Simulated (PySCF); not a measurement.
Intended: Na (SMILES [Na+]), charge +1, singlet, BLYP/aug-cc-pVDZ (PySCF).

PySCF was given this input:
```python
from pyscf import gto, scf, dft

mol = gto.Mole()
mol.atom = '''
    Na    0.000000    0.000000    0.000000
'''
mol.basis = 'aug-cc-pvdz'
mol.charge = 2
mol.spin = 0
mol.verbose = 4
mol.build()

mf = dft.RKS(mol)
mf.xc = 'blyp'
mf.kernel()
mf.analyze()
```

Output, abridged:

```
Traceback (most recent call last):
  File "input.py", line 11, in <module>
  File "site-packages/pyscf/gto/mole.py", line 2604, in build
  File "site-packages/pyscf/gto/mole.py", line 2392, in nelec
RuntimeError: Electron number 9 and spin 0 are not consistent
Note mol.spin = 2S = Nalpha - Nbeta, not 2S+1
```

Q: Find the mistake and give the fix.

A: The charge was typed as 2. The program stops before any SCF cycle: `RuntimeError: Electron number 9 and spin 0 are not consistent`. Mend: charge=1.
```diff
 mol.basis = 'aug-cc-pvdz'
-mol.charge = 2
+mol.charge = 1
 mol.spin = 0
```
The mended run converges to -162.08117 Eh.
